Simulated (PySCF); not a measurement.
How methods differ on the ionisation energy of Ac⁸⁸⁺

Ac⁸⁸⁺ 1s1 (2S) → Ac⁸⁹⁺ (bare nucleus), as a difference of total energies. Computed with PySCF 2.14 in an uncontracted even-tempered set (16 s from 310 bohr⁻², ratio 2.2; 7 p from 470 bohr⁻², ratio 2.4; 4 d from 1400 bohr⁻², ratio 2.4; 3 f from 2100 bohr⁻², ratio 2.4; 3 g from 3200 bohr⁻², ratio 2.4), with scalar relativity by spin-free X2C-1e. The calculations carry no spin-orbit coupling.

```
method  ionisation energy (eV)  difference from reference (eV)
   UHF                122300.1                          +237.0
   LDA                122179.2                          +116.1
   PBE                122322.5                          +259.4
  PBE0                122316.9                          +253.8
r2SCAN                122321.2                          +258.1
  BP86                122336.0                          +272.9
  MN15                122505.9                          +442.8
```

Reference: 122063.1 ± 2.2 eV (theoretical estimate listed by NIST; NIST Atomic Spectra Database, ionization energies).

For one electron Hartree-Fock is exact for this Hamiltonian up to the basis; QED and nuclear recoil make up the gap, and the density functionals add self-interaction.
